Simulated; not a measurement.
Reactions of `C[O][Ga]([OH])[O]C`.

Gas-phase electronic energies from the program, PBE0-D4/def2-TZVP geometries. CBS: MP2 limit from def2 TZ/QZ plus the TZ coupled-cluster correction, frozen cores. This one scheme is used for every species. def2 core potentials past Kr. For As, Br, Ga, Zr outer-core shells are correlated without core-valence functions, which leaves a few kJ/mol of doubt a bond. Scalar relativity is left out up to krypton. One conformer a species, not always the lowest.

| reaction | CCSD(T)/CBS(def2) (kcal/mol) |
| --- | --- |
| `C[O][Ga]([OH])[O]C` + `COB(O)Cl` → `C[O][Ga]([OH])[Cl]` + `COB(O)OC` | -25.2 |
| `C[O][Ga]([OH])[O]C` + `[F][Zr]([F])([Br])[Br]` → `C[O][Ga]([OH])[Br]` + `C[O][Zr]([F])([F])[Br]` | ? |
| `C[O][Ga]([OH])[O]C` + `O=CCCl` → `C[O][Ga]([OH])[Cl]` + `COCC=O` | ? |
| `C[O][Ga]([OH])[O]C` + `F[SiH]([SiH3])C[SiH3]` → `C[O][Ga]([OH])[CH2][SiH3]` + `CO[SiH](F)[SiH3]` | -14.7 |
| `C[O][Ga]([OH])[O]C` + CH₃OH → `C[O][Ga]([O]C)[O]C` + H₂O | ? |
| `C[O][Ga]([OH])[O]C` + `CCC(=O)O` → `CCC(=O)OC` + `C[O][Ga]([OH])[OH]` | -4.9 |
| `C[O][Ga]([OH])[O]C` + `[CH2]1C[SiH2][AlH]1` → `CC1[CH2][AlH][SiH2]1` + `C[O][Ga]([OH])[OH]` | -15.2 |
| `C[O][Ga]([OH])[O]C` + H₂ → `C[O][GaH][OH]` + CH₃OH | 6.3 |
| `C[O][Ga]([OH])[O]C` + `O[AsH2]` → `C[O][Ga]([OH])[OH]` + `CO[AsH2]` | -4.3 |
| `C[O][Ga]([OH])[O]C` + `CSBS` → `C[O][Ga]([SH])[O]C` + `CSBO` | -17.9 |

Question: Fill in the missing values. (Best estimate.)

Answer: Computed: `C[O][Ga]([OH])[O]C` + `[F][Zr]([F])([Br])[Br]` → `C[O][Ga]([OH])[Br]` + `C[O][Zr]([F])([F])[Br]`: -16.7 kcal/mol; `C[O][Ga]([OH])[O]C` + `O=CCCl` → `C[O][Ga]([OH])[Cl]` + `COCC=O`: -13.4 kcal/mol; `C[O][Ga]([OH])[O]C` + CH₃OH → `C[O][Ga]([O]C)[O]C` + H₂O: +0.6 kcal/mol.

Largest T1 diagnostic: 0.015, for `C[O][Zr]([F])([F])[Br]`.

Wall times of runs on species here (2 to 16 atoms): PBE0-D4/def2-TZVP relaxation (27 runs), 0.15 s to 2.7 min each on 2 to 4 threads, plus one NVIDIA H100 GPU for 12 of the runs; PBE0-D4/def2-TZVP vibrational analysis (20 runs), 0.15 s to 9.2 min each on 2 to 4 threads, plus one NVIDIA H100 GPU for 6 of the runs. They ran on various AMD EPYC, Arm Neoverse and Intel Xeon processors (where recorded). Some hosts and some GPUs were shared, and the program was a development build.
